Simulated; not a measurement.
Energy profile

The step: CH₅ClOSi ([CH3][O][SiH2][Cl]) → CH₄OSi ([CH2]1[O][SiH2]1) + HCl; bonds formed: Si1–C4, Cl2–H5; bonds broken: Si1–Cl2, C4–H5 (atoms numbered as in the saddle structure below).

```xyz
9
angstrom
Si -0.9104 -0.3137 -0.0214
Cl 1.0212 -1.9897 0.7608
O -0.8559 1.2620 -0.5103
C 0.5317 0.9086 -0.2158
H 0.8744 -0.5345 0.2835
H -1.5406 -0.4978 1.2925
H -1.2242 -1.2529 -1.1063
H 1.1654 0.9383 -1.1015
H 0.9383 1.4796 0.6183
```

Electronic energies by CCSD(T) at an estimated basis limit (MP2 extrapolated from triple and quadruple zeta, plus CCSD(T) − MP2 in triple zeta), on PBE0-D4/def2-TZVP structures; CH₅ClOSi, closed shell; no counterpoise correction. Program: an electronic-structure code. Basis: def2-TZVPP and def2-QZVPP. Cores are frozen in the correlated methods. Extrapolation: Hartree–Fock as exp(−7.88 √X), correlation as X^−2.97.

Question: Give the profile in kJ/mol, counted from the start structure. (An estimate is asked for; the value comes from the calculation.)

Answer: The calculation gives:
| point | kJ/mol |
| --- | --- |
| start structure | 0.0 |
| saddle | 343.5 |
| end structure | 287.6 |
| separated: CH₄OSi (linked as [CH2]1[O][SiH2]1; Si1, O3, C4, H6, H7, H8, H9; singlet) + HCl (Cl2, H5; singlet) | 295.1 |

The T1 diagnostic stays at or below 0.015.

For scale, one of the runs: CCSD(T)/def2-TZVPP, 216 basis functions, launched by `dft run in.yaml --threads 4 --pin off --events-out ev --progress --plain --max-ram 9574MiB`. Time: 52 s of wall clock on 4 CPU threads of an Arm Neoverse V2; the host was shared. Peak host memory: 3.1 GiB.
